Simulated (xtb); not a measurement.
Relaxation of ClH3OSi2 (drawn as O=[SiH][SiH2]Cl). Method: GFN2-xTB as run in xtb 6.7.1.

```bash
xtb start.xyz --gfn 2 --chrg 0 --uhf 0 --ohess vtight --cycles 600 --iterations 500
```

```xyz
7

Si     0.218688    -0.679301     0.603626
Si     0.060333     0.833530    -1.031694
O      0.397367     2.294806    -0.722870
Cl    -1.501404    -0.597666     1.794310
H      1.400597    -0.386786     1.428063
H      0.347286    -2.021920     0.018053
H     -0.922866     0.557338    -2.089488
```

Output:

```
   -------------------------------------------------
          |                Calculation Setup                |
           -------------------------------------------------

          program call               : xtb start.xyz --gfn 2 --chrg 0 --uhf 0 --ohess vtight --cycles 600 --iterations 500
          coordinate file            : start.xyz


           -------------------------------------------------
          |                 G F N 2 - x T B                 |
           -------------------------------------------------

        Reference                      10.1021/acs.jctc.8b01176
      * Hamiltonian:
        H0-scaling (s, p, d)           1.850000    2.230000    2.230000
        zeta-weighting                 0.500000
      * Dispersion:
        s8                             2.700000
        a1                             0.520000
        a2                             5.000000
        s9                             5.000000
      * Repulsion:
        kExp                           1.500000    1.000000
        rExp                           1.000000
      * Coulomb:
        alpha                          2.000000
        third order                    shell-resolved
        anisotropic                    true
        a3                             3.000000
        a5                             4.000000
        cn-shift                       1.200000
        cn-exp                         4.000000
        max-rad                        5.000000


          ...................................................
          :                      SETUP                      :
          :.................................................:
          :  # basis functions                  37          :
          :  # atomic orbitals                  34          :
          :  # shells                           14          :
          :  # electrons                        24          :
          :  max. iterations                   500          :
          :  Hamiltonian                  GFN2-xTB          :
          :  restarted?                      false          :
          :  GBSA solvation                  false          :
          :  PC potential                    false          :
          :  electronic temp.          300.0000000     K    :
          :  accuracy                    1.0000000          :
          :  -> integral cutoff          0.2500000E+02      :
          :  -> integral neglect         0.1000000E-07      :
          :  -> SCF convergence          0.1000000E-05 Eh   :
          :  -> wf. convergence          0.1000000E-03 e    :
          :  Broyden damping             0.4000000          :
          :  net charge                          0          :
          :  unpaired electrons                  0          :
          ...................................................

 iter      E             dE          RMSdq      gap      omega  full diag
   1    -13.6421546 -0.136422E+02  0.118E+01    3.25       0.0  T
   2    -13.7501578 -0.108003E+00  0.958E+00    2.92       1.0  T
   3    -13.7592154 -0.905761E-02  0.542E+00    3.13       1.0  T
   4    -13.7553289  0.388654E-02  0.197E+00    2.91       1.0  T
   5    -13.7631280 -0.779917E-02  0.109E+00    3.04       1.0  T
   6    -13.7621013  0.102679E-02  0.821E-01    3.21       1.0  T
   7    -13.7644242 -0.232298E-02  0.249E-01    3.15       1.0  T
   8    -13.7644626 -0.383742E-04  0.179E-01    3.15       1.0  T
   9    -13.7645189 -0.562963E-04  0.808E-02    3.13       1.0  T
  10    -13.7645252 -0.627148E-05  0.537E-02    3.13       1.0  T
  11    -13.7645346 -0.945044E-05  0.218E-02    3.14       1.7  T
  12    -13.7645361 -0.145175E-05  0.777E-03    3.13       4.9  T
  13    -13.7645362 -0.930438E-07  0.434E-03    3.13       8.7  T
  14    -13.7645362 -0.369759E-07  0.185E-03    3.13      20.4  T
  15    -13.7645362 -0.626213E-08  0.881E-04    3.13      42.9  T
  16    -13.7645362  0.434648E-09  0.656E-04    3.13      57.6  T

   *** convergence criteria satisfied after 16 iterations ***

         #    Occupation            Energy/Eh            Energy/eV
      -------------------------------------------------------------
         1        2.0000           -1.0632755             -28.9332
       ...           ...                  ...                  ...
         6        2.0000           -0.4677100             -12.7270
         7        2.0000           -0.4610855             -12.5468
         8        2.0000           -0.4544105             -12.3651
         9        2.0000           -0.4499666             -12.2442
        10        2.0000           -0.4434820             -12.0678
        11        2.0000           -0.4361793             -11.8690
        12        2.0000           -0.3895882             -10.6012 (HOMO)
        13                         -0.2744016              -7.4668 (LUMO)
        14                         -0.2167127              -5.8971
        15                         -0.2078821              -5.6568
[...]
     6   1 H        0.917    -0.086     5.104     3.534
     7   1 H        0.917    -0.046     3.987     3.123

 Mol. C6AA /au·bohr⁶  :       1953.065829
 Mol. C8AA /au·bohr⁸  :      92442.926094
 Mol. α(0) /au        :         80.663133


Wiberg/Mayer (AO) data.
largest (>0.10) Wiberg bond orders for each atom

 ---------------------------------------------------------------------------
     #   Z sym  total        # sym  WBO       # sym  WBO       # sym  WBO
 ---------------------------------------------------------------------------
     1  14 Si   3.772 --     4 Cl   1.078     6 H    0.896     5 H    0.890
                             2 Si   0.812
     2  14 Si   4.045 --     3 O    2.258     7 H    0.887     1 Si   0.812
     3   8 O    2.342 --     2 Si   2.258
     4  17 Cl   1.159 --     1 Si   1.078
     5   1 H    0.995 --     1 Si   0.890
     6   1 H    0.993 --     1 Si   0.896
     7   1 H    0.998 --     2 Si   0.887
 ---------------------------------------------------------------------------

Topologies differ in total number of bonds
Writing topology from bond orders to xtbtopo.mol

molecular dipole:
                 x           y           z       tot (Debye)
 q only:        0.327      -0.266      -0.252
   full:       -0.284      -1.049      -0.081       2.770
molecular quadrupole (traceless):
                xx          xy          yy          xz          yz          zz
 q only:        0.127      -6.884      -4.928       2.961       3.463       4.801
  q+dip:        0.472      -7.399      -7.381       3.599       4.576       6.909
   full:        1.877      -9.045      -8.426       1.935       4.496       6.549

           -------------------------------------------------
          |                Geometry Summary                 |
           -------------------------------------------------

      molecular mass/u    :      110.6471622
   center of mass at/Å    :       -0.3860187      -0.0634611       0.0915090
  moments of inertia/u·Å² :        0.4652821E+02   0.3538111E+03   0.3833093E+03
rotational constants/cm⁻¹ :        0.3623100E+00   0.4764585E-01   0.4397919E-01

 * 6 selected distances

     #   Z          #   Z                                           value/Å
     1  14 Si       2  14 Si                                      2.3035168 (max)
     2  14 Si       3   8 O                                       1.5076001
     1  14 Si       4  17 Cl                                      2.0348318
     1  14 Si       5   1 H                                       1.4641610 (min)
     1  14 Si       6   1 H                                       1.4694845
     2  14 Si       7   1 H                                       1.4673936

 * 4 distinct bonds (by element types)

   Z      Z             #   av. dist./Å        max./Å        min./Å
   1 H   14 Si          3     1.4670130     1.4694845     1.4641610
Molecule has no symmetry elements
It seems to be the C1 point group
   8 O   14 Si          1     1.5076001     1.5076001     1.5076001
  14 Si  14 Si          1     2.3035168     2.3035168     2.3035168
  14 Si  17 Cl          1     2.0348318     2.0348318     2.0348318

           -------------------------------------------------
          |               Frequency Printout                |
           -------------------------------------------------
 projected vibrational frequencies (cm⁻¹)
eigval :       -0.00    -0.00    -0.00     0.00     0.00     0.00
eigval :       20.44   110.79   184.19   353.71   435.59   492.67
eigval :      512.47   578.16   663.46   730.28   795.27  1387.27
eigval :     2188.70  2197.49  2243.03
 reduced masses (amu)
   1: 23.81   2: 23.27   3: 28.99   4: 31.01   5: 28.14   6: 22.81   7: 19.50   8: 27.12
   9: 20.45  10:  5.70  11: 27.53  12:  8.95  13: 27.09  14:  2.17  15:  3.19  16:  3.98
  17:  2.21  18: 20.33  19:  1.98  20:  1.94  21:  1.76
 IR intensities (km·mol⁻¹)
   1:  0.85   2:  0.32   3:  0.24   4:  0.33   5:  0.05   6:  2.38   7: 16.82   8: 11.07
   9: 27.18  10: 40.62  11: 53.87  12:  7.58  13: 30.15  14: 11.30  15:601.57  16: 88.88
  17:211.97  18:222.23  19:230.68  20:271.91  21:217.14
 Raman intensities (Ä⁴*amu⁻¹)
   1:  0.00   2:  0.00   3:  0.00   4:  0.00   5:  0.00   6:  0.00   7:  0.00   8:  0.00
   9:  0.00  10:  0.00  11:  0.00  12:  0.00  13:  0.00  14:  0.00  15:  0.00  16:  0.00
  17:  0.00  18:  0.00  19:  0.00  20:  0.00  21:  0.00
 output can be read by thermo (or use thermo option).
 writing <g98.out> molden fake output.
 recommended (thermochemical) frequency scaling factor: 1.0
           -------------------------------------------------
          |             Thermodynamic Functions             |
           -------------------------------------------------

c1  symmetry found (for desy threshold:  0.10E+00) used in thermo

          ...................................................
          :                      SETUP                      :
          :.................................................:
          :  # frequencies                          15      :
          :  # imaginary freq.                       0      :
          :  linear?                             false      :
          :  only rotor calc.                    false      :
          :  symmetry                               c1      :
          :  rotational number                       1      :
          :  scaling factor                  1.0000000      :
          :  rotor cutoff                   50.0000000 cm⁻¹ :
          :  imag. cutoff                  -20.0000000 cm⁻¹ :
          :.................................................:

    mode    ω/cm⁻¹     T·S(HO)/kcal·mol⁻¹    T·S(FR)/kcal·mol⁻¹   T·S(vib)
   ------------------------------------------------------------------------
       1     20.44    -1.96500 (  2.72%)    -1.32056 ( 97.28%)    -1.33808
       2    110.79    -0.97051 ( 96.02%)    -0.82070 (  3.98%)    -0.96454
       3    184.19    -0.68144 ( 99.46%)    -0.67017 (  0.54%)    -0.68138
   ------------------------------------------------------------------------

   temp. (K)  partition function   enthalpy   heat capacity  entropy
                                   cal/mol     cal/K/mol   cal/K/mol   J/K/mol
 298.15  VIB   85.6                 2363.673     13.766     14.649
         ROT  0.192E+06              888.752      2.981     27.155
         INT  0.164E+08             3252.426     16.747     41.804
         TR   0.113E+28             1481.254      4.968     40.001
         TOT                        4733.6796    21.7148    81.8058   342.2754

       T/K    H(0)-H(T)+PV         H(T)/Eh          T*S/Eh         G(T)/Eh
   ------------------------------------------------------------------------
    298.15    0.754360E-02    0.369172E-01    0.388686E-01   -0.195136E-02
   ------------------------------------------------------------------------

         :::::::::::::::::::::::::::::::::::::::::::::::::::::
         ::                  THERMODYNAMIC                  ::
         :::::::::::::::::::::::::::::::::::::::::::::::::::::
         :: total free energy         -13.704054414469 Eh   ::
         ::.................................................::
         :: total energy              -13.702103052401 Eh   ::
         :: zero point energy           0.029373604154 Eh   ::
         :: G(RRHO) w/o ZPVE           -0.031324966222 Eh   ::
         :: G(RRHO) contrib.           -0.001951362068 Eh   ::
         :::::::::::::::::::::::::::::::::::::::::::::::::::::

optimized geometry written to: xtbopt.xyz


           -------------------------------------------------
          | TOTAL ENERGY              -13.702103052401 Eh   |
          | TOTAL ENTHALPY            -13.665185849644 Eh   |
          | TOTAL FREE ENERGY         -13.704054414469 Eh   |
          | GRADIENT NORM               0.000178000676 Eh/α |
          | HOMO-LUMO GAP               3.418919695479 eV   |
           -------------------------------------------------
```

Convergence was not reached. Cause: the optimiser ran out of steps.
